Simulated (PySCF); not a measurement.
**SiGeH5N**

The system: SiGeH5N, a germylene (divalent Ge1, bonded to 1 N + 1 H); neutral, singlet. The structure, one conformer, was relaxed in the gas phase by PBE0-D3(BJ)/def2-SVP. No frequency run checks that it is a minimum.

SMILES: [SiH3][NH][GeH]

```xyz
8

Ge   -0.715    0.843    2.016
N    -0.846    0.077    0.352
Si    0.367   -0.347   -0.844
H     0.883    0.920    1.957
H    -1.808   -0.109    0.070
H     0.183    0.439   -2.106
H     0.275   -1.796   -1.209
H     1.707   -0.056   -0.264
```
Atoms count from 1 in this order.

Shieldings: GIAO PBE0/pcSseg-2. Shifts are against computed references at the same level: H TMS (σ 31.24 ppm), Si TMS (σ 341.3 ppm). Core levels by delta-SCF with SCAN, pcX-2 on the ionised atom and pcseg-1 elsewhere, spin-free X2C (2p3/2 is the spin-free 2p value less a third of a first-order spin-orbit splitting); from the vacuum level, for chosen atoms.

Task: Give the NMR and core-level values of the distinct atoms.

Result: 
```
   atoms          bonded to  σ (ppm)  δ (ppm)  core level (eV)
     Ge1          1 N + 1 H    514.8        -                -
      N2  1 Ge + 1 Si + 1 H     74.4        -        1s 404.33
     Si3          1 N + 3 H    375.4    -34.1     2p3/2 107.06
      H4               1 Ge    22.65     8.60                -
      H5                1 N    24.91     6.34                -
H6 H7 H8               1 Si    26.08     5.16                -
```

Values are those of this one static structure, with the three H of a rotating XH3 group averaged; atoms that internal rotation interchanges would show their mean in an NMR spectrum.

Task: By CAM-B3LYP/def2-SVPD (TDDFT singlets, Tamm-Dancoff triplets, ionisation by delta-SCF), where does absorption start, and what does vertical ionisation take?

Result: The lowest singlet lies at 3.37 eV (f 0.018), the strongest of the first 6 at 6.49 eV (f 0.221), the lowest triplet at 2.28 eV; vertical ionisation takes 8.97 eV.

Shieldings and excitations lack spin-orbit coupling, which matters at and next to atoms heavier than Zn.

Timing: 3 timed runs behind this (inputs of 8 atoms) took 9.6 to 25 s of wall time each, on one thread of Arm Neoverse V2. Among them: TDDFT CAM-B3LYP/def2-SVPD, 25 s; PBE0/pcSseg-2 NMR shielding, 25 s. The times give a sense of scale, and aren't a controlled comparison. The hosts were shared, so the times are rough.
